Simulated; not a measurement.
Consider the ligand exchange at the Si–C bond: `C[SiH](O)C=O` + NH₃ → `C[SiH](N)O` + `C=O`.

Isolated molecules relaxed with PBE0-D4/def2-TZVP; ΔE leaves out vibrations. CCSD(T)/CBS adds triple-zeta CCSD(T) − MP2 to the extrapolated MP2 energy (def2 sets, frozen cores). This one scheme is used for every species. Functionals use def2-TZVPP. HSE06 is defined as in plane-wave codes. One conformer a species, not always the lowest.

```csv
species,HSE06-D4 energy (Eh)
`C[SiH](O)C=O`,-519.51563
NH₃,-56.51284
`C[SiH](N)O`,-461.63981
`C=O`,-114.41437
```

(1) Work out ΔE.

Largest T1 diagnostic among the species: 0.015.

Answers

(1) ΔE = (-461.63981) + (-114.41437) − (-519.51563) − (-56.51284) = -0.02571 Eh = -0.70 eV. CCSD(T)/CBS gives -0.76 eV.

Leaving LDA and LC-ωPBE aside and taking each functional with its dispersion term where it has one, the values, not all of them listed here, spread over 0.17 eV, from BHLYP-D4 to PBE-D4. From PBE to PBE0 (25 % exact exchange), in def2-TZVPP and without D4, ΔE moves by −0.07 eV. In def2-TZVPP, CCSD(T) changes the Hartree–Fock value by +0.13 eV (the triples alone add +0.03 eV) and MP2 changes it by +0.09 eV.

Wall times of runs on species here (4 to 11 atoms): HSE06-D4/def2-TZVPP single point, 0.45 s on 2 threads; CCSD(T)/def2-TZVPP single point (4 runs), 1 s to 2.3 min each on 2 to 4 threads. They ran on AMD EPYC 7R13 or Arm Neoverse V2 (where recorded). Some hosts were shared, and the program was a development build.
